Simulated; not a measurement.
Ionisation ladder of phosphorus, from P to P14+. Each ion is in the ground configuration listed by NIST, and IE = E(next ion) - E(this ion), with E = 0 for the bare nucleus. Method: Dirac Kohn-Sham, exchange-only PBE, spin-unpolarised, spherical densities, finite nucleus; open shells fill j = l - 1/2 first; Fermi nuclear charge, rms radius 3.1889 fm; computed with a radial shooting solver on a logarithmic mesh with Libxc functionals.

species  configuration  E (hartree)  IE, Delta-SCF (eV)  -e(HOMO) (eV)   HOMO  <r> HOMO (bohr)  IE, NIST (eV)       kind  error (eV)
P         [Ne] 3s2 3p3   -341.36565               8.850          4.702  3p3/2             2.43         10.487       exp.      -1.637
P+        [Ne] 3s2 3p2   -341.04043              18.263         13.344  3p1/2             2.16         19.769  semi-emp.      -1.506
P2+       [Ne] 3s2 3p1   -340.36926              28.884         23.390  3p1/2             1.99         30.203       exp.      -1.318
P3+           [Ne] 3s2   -339.30778              51.177         44.674  3s1/2             1.68         51.444       exp.      -0.266
P4+           [Ne] 3s1   -337.42704              64.653         57.791  3s1/2             1.60         65.025       exp.      -0.373
P5+               [Ne]   -335.05110              220.08         198.14  2p3/2            0.480         220.43  semi-emp.        -0.3
P6+       [He] 2s2 2p5   -326.96328              265.90         242.51  2p3/2            0.460          263.6  semi-emp.        +2.3
P7+       [He] 2s2 2p4   -317.19159              314.53         289.76  2p3/2            0.442          309.6  semi-emp.        +4.9
P8+       [He] 2s2 2p3   -305.63269              365.83         339.75  2p3/2            0.426          372.3  semi-emp.        -6.5
P9+       [He] 2s2 2p2   -292.18866              420.99         393.61  2p1/2            0.410          424.4  semi-emp.        -3.4
P10+      [He] 2s2 2p1   -276.71740              477.23         448.76  2p1/2            0.397         479.44  semi-emp.        -2.2
P11+          [He] 2s2   -259.17939              560.51         535.76  2s1/2            0.444          560.6  semi-emp.        -0.1
P12+          [He] 2s1   -238.58115              609.19         585.14  2s1/2            0.435         611.74     theory        -2.6
P13+              [He]   -216.19396              2836.3         2725.2  1s1/2            0.102         2816.9     theory       +19.4
P14+               1s1   -111.96282              3046.7         2946.4  1s1/2            0.100         3069.8     theory       -23.2

Reference values: NIST Atomic Spectra Database (exp. = measured, semi-emp. = semi-empirical, theory = theoretical value adopted there). The ionisation energy per charge of the ion left behind rises most, in proportion, at P13+ ([He]), from 46.860 to 202.59 eV. Against the entries that are not theoretical the mean signed error is -2.4 % and the largest -15.6 %. Spin polarisation and multiplet splitting are left out, so open shells lie too high by an amount that depends on their filling.

Beside tabulated values, note that spin-unpolarised runs miss the spin-polarisation part of the exchange energy of open shells.

Cost: 15 timed runs behind this needed 0.02 to 0.08 s of wall time each (median 0.04 s), on one thread (processor not recorded).
